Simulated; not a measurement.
Species: Tc8+. Configuration: [Ar] 3d10 4s2 4p5. All-electron calculation, Dirac Kohn-Sham, HCTH/407, spin-unpolarised, spherical densities, finite nucleus; open shells fill j = l - 1/2 first; Fermi nuclear charge, rms radius 4.4112 fm. Program: a radial shooting solver on a logarithmic mesh with Libxc functionals.

Normalised radial functions P(r) = r R(r) (large component), r in bohr:

| r | 3p1/2 | 3d3/2 |
|---|---|---|
| 0.002888 | 0.0137 | 0.0001 |
| 0.00424 | 0.0248 | 0.0002 |
| 0.006275 | 0.0461 | 0.0006 |
| 0.009213 | 0.0850 | 0.0016 |
| 0.01363 | 0.1571 | 0.0046 |
| 0.02002 | 0.2783 | 0.0128 |
| 0.02963 | 0.4703 | 0.0354 |
| 0.04349 | 0.7140 | 0.0909 |
| 0.06386 | 0.9234 | 0.2174 |
| 0.0945 | 0.8802 | 0.4752 |
| 0.1387 | 0.3233 | 0.8831 |
| 0.2053 | -0.7347 | 1.3609 |
| 0.3015 | -1.6025 | 1.6101 |
| 0.4461 | -1.5501 | 1.3686 |
| 0.655 | -0.7903 | 0.7669 |
| 0.9616 | -0.1943 | 0.2493 |
| 1.423 | -0.0169 | 0.0357 |
| 2.089 | -0.0004 | 0.0017 |
| 3.092 | 0.0000 | 0.0000 |

3p1/2: eigenvalue -563.12 eV, 1 radial node at r = 0.158 bohr, <r> = 0.407 bohr, 90 % of the charge inside 0.615 bohr. 3d3/2: eigenvalue -386.31 eV, 0 radial nodes, <r> = 0.393 bohr, 90 % of the charge inside 0.627 bohr.

Timing: the calculation behind this took 0.12 s on one thread (processor not recorded).
